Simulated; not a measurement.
Reactions of C₂H₇OY (`[CH3][Y]([CH3])[OH]`).

Calculated with an electronic-structure code (gas phase, PBE0-D4/def2-TZVP geometries, no zero-point term in ΔE). CCSD(T)/CBS is the MP2 limit (def2-TZVPP, def2-QZVPP) plus CCSD(T) − MP2 in def2-TZVPP, frozen cores. This one scheme is used for every species. DFT in def2-TZVPP. Elements past krypton have def2 core potentials. For Ga, Ge, Ti, Y outer-core shells are correlated without core-valence functions, which leaves a few kJ/mol of doubt a bond. Scalar relativity is left out up to krypton. Each species was taken in one conformer, which may not be the lowest.

| reaction | CCSD(T)/CBS(def2) (eV) |
| --- | --- |
| `[CH3][Y]([CH3])[OH]` + H₂O → `[CH3][Y]([OH])[OH]` + CH₄ | ? |
| `[CH3][Y]([CH3])[OH]` + H–F → `[CH3][Y]([CH3])[F]` + H₂O | -0.57 |
| `[CH3][Y]([CH3])[OH]` + `C[B-]1(F)OC(C(F)(F)F)=CC(C(F)(F)F)=[O+]1` → `[CH3][Y]([CH3])[CH3]` + `O[B-]1(F)OC(C(F)(F)F)=CC(C(F)(F)F)=[O+]1` | 1.07 |
| `[CH3][Y]([CH3])[OH]` + `[OH][Ti]([OH])([F])[F]` → `[CH3][Y]([OH])[F]` + `[CH3][Ti]([OH])([OH])[F]` | ? |
| `[CH3][Y]([CH3])[OH]` + H–F → `[CH3][Y]([OH])[F]` + CH₄ | -2.70 |
| `[CH3][Y]([CH3])[OH]` + `N[CH2][GeH2][NH2]` → `[CH3][Y]([CH3])[NH2]` + `N[CH2][GeH2][OH]` | 0.53 |
| `[CH3][Y]([CH3])[OH]` + NH₃ → `[CH3][Y]([CH3])[NH2]` + H₂O | ? |
| `[CH3][Y]([CH3])[OH]` + `[F][Ga]([Cl])[Cl]` → `[CH3][Y]([OH])[F]` + `[CH3][Ga]([Cl])[Cl]` | -2.04 |
| `[CH3][Y]([CH3])[OH]` + `OB(O)F` → `[CH3][Y]([OH])[OH]` + `CB(O)F` | -0.94 |
| `[CH3][Y]([CH3])[OH]` + HCl → `[CH3][Y]([CH3])[Cl]` + H₂O | -0.63 |

(1) Fill in the missing values. (An estimate is asked.)

Largest T1 diagnostic: 0.023, for `[OH][Ti]([OH])([F])[F]`.

Answers

(1) Computed: `[CH3][Y]([CH3])[OH]` + H₂O → `[CH3][Y]([OH])[OH]` + CH₄: -2.14 eV; `[CH3][Y]([CH3])[OH]` + `[OH][Ti]([OH])([F])[F]` → `[CH3][Y]([OH])[F]` + `[CH3][Ti]([OH])([OH])[F]`: -0.81 eV; `[CH3][Y]([CH3])[OH]` + NH₃ → `[CH3][Y]([CH3])[NH2]` + H₂O: +0.79 eV.

Wall times of runs on species here (2 to 20 atoms): PBE0-D4/def2-TZVPP single point (22 runs), 0.15 to 7 s each on 2 to 11 threads, plus one NVIDIA H100 GPU for 2 of the runs; PBE0-D4/def2-TZVP vibrational analysis (19 runs), 0.8 s to 2.6 min each on 2 to 4 threads, plus one NVIDIA H100 GPU for one of the runs. They ran on various AMD EPYC, Arm Neoverse and Intel Xeon processors (where recorded). Some hosts and some GPUs were shared, and the program was a development build.
